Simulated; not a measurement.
Values are calculated unless marked as measured or tabulated.
The table gives one normalised radial function P(r) = r R(r) of Pu4+ in [Rn] 5f4 (r in bohr). Code: a radial shooting solver on a logarithmic mesh with Libxc functionals. Model: scalar-relativistic Kohn-Sham, r2SCAN, spin-polarised, spherical densities, finite nucleus; open shells are filled with parallel spins first (spin-orbit coupling, left out, can overturn this in heavy ions); meta-GGA in the generalised Kohn-Sham scheme; Fermi nuclear charge, rms radius 5.8948 fm.

r         P
0.001109   0.0000
0.00128    0.0000
0.001491   0.0000
0.001721   0.0000
0.001988   0.0000
0.002296   0.0000
0.002673   0.0000
0.003087   0.0000
0.003565   0.0000
0.004117   0.0000
0.004793   0.0000
0.005535   0.0000
0.006393   0.0000
0.007383   0.0000
0.008595   0.0001
0.009926   0.0001
0.01146    0.0002
0.01324    0.0004
0.01529    0.0007
0.0178     0.0012
0.02056    0.0019
0.02374    0.0031
0.02742    0.0050
0.03192    0.0083
0.03686    0.0131
0.04257    0.0204
0.04916    0.0313
0.05723    0.0482
0.0661     0.0711
0.07633    0.1025
0.08816    0.1437
0.1026     0.1987
0.1185     0.2607
0.1369     0.3288
0.1581     0.3964
0.184      0.4562
0.2125     0.4885
0.2455     0.4829
0.2835     0.4269
0.3274     0.3133
0.3811     0.1331
0.4402    -0.0828
0.5083    -0.3216
0.5871    -0.5547
0.6834    -0.7617
0.7893    -0.8966
0.9115    -0.9596
1.053     -0.9527
1.226     -0.8825
1.415     -0.7738
1.635     -0.6424
1.888     -0.5030
2.198     -0.3618
2.538     -0.2450
2.931     -0.1525
3.385     -0.0864
3.941     -0.0422
4.551     -0.0187
5.256     -0.0071

Which n and l does it have? It may be an empty orbital.

Answer. n = 5, l = 3: the number of nodes gives n - l - 1 = 1, the rise at small r (about r^(l+1), flatter next to the nucleus through relativity) gives l, and the extent must fit the shell. The curve is that of 5f down; the table hardly tells the two spins apart. 5f down (empty): eigenvalue -40.724 eV, 1 radial node at r = 0.418 bohr, <r> = 1.23 bohr, 90 % of the charge inside 1.94 bohr.

Run time: the calculation behind this needed 0.38 s of wall time on one thread (processor not recorded).
